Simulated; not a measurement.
One change: `C[N](C)[SbH2]` becomes `C[N](C)[GaH2]`.

PBE0-D4/def2-TZVP geometries, multiplicity 1.

Elements past krypton have def2 core potentials. Scalar relativity is left out up to krypton.

```tsv
property	`C[N](C)[SbH2]`
HOMO–LUMO gap (B3LYP/def2-TZVPP) / eV	4.82
size of the dipole moment (B3LYP/def2-TZVPP) / D	0.85
HOMO–LUMO gap (ωB97M-V/def2-TZVPP) / eV	9.10
ideal-gas entropy at 298 K and 1 bar (rigid rotor, harmonic PBE0-D4/def2-TZVP) / J/(mol·K)	343
LUMO energy (PBE0/def2-TZVPP) / eV	-0.68
HOMO–LUMO gap (PBE0/def2-TZVPP) / eV	5.24
```

Question: Give the same properties after the change, and the shifts. (Best estimate.)

Answer: The calculation gave: 
| property | `C[N](C)[GaH2]` | shift |
| --- | --- | --- |
| HOMO–LUMO gap (B3LYP/def2-TZVPP) / eV | 5.08 | 0.26 |
| size of the dipole moment (B3LYP/def2-TZVPP) / D | 0.82 | -0.03 |
| HOMO–LUMO gap (ωB97M-V/def2-TZVPP) / eV | 9.42 | 0.32 |
| ideal-gas entropy at 298 K and 1 bar (rigid rotor, harmonic PBE0-D4/def2-TZVP) / J/(mol·K) | 324 | -19 |
| LUMO energy (PBE0/def2-TZVPP) / eV | -0.83 | -0.15 |
| HOMO–LUMO gap (PBE0/def2-TZVPP) / eV | 5.51 | 0.27 |

With PBE0 the HOMO falls by 0.43 eV and the LUMO falls by 0.15 eV, so the gap widens by about 0.28 eV. PBE moves the HOMO by -0.48 eV and ωB97M-V by -0.51 eV. Dipoles are sizes alone; their direction can turn.

B3LYP here is the variant with VWN-RPA as its local correlation; programs differ in this.

Spin–orbit coupling is left out; it splits and shifts lone-pair levels of the heavy atoms by tenths of an eV.

Positive LUMOs are unbound, so they and the gaps depend on the basis.

Wall-clock times of runs on species here (12 atoms): PBE0-D4/def2-TZVPP single point (2 runs), 3.2 s each; B97M-V/def2-TZVPP single point (2 runs), 10 to 11 s each; wB97M-V/def2-TZVPP single point (2 runs), 12 to 13 s each; PBE0-D4/def2-TZVP relaxation (2 runs), 22 to 25 s each; PBE0-D4/def2-TZVP vibrational analysis (2 runs), 2.8 min each. They ran on 4 threads of Arm Neoverse V1 or Arm Neoverse V2. The hosts were shared, and the program was a development build.
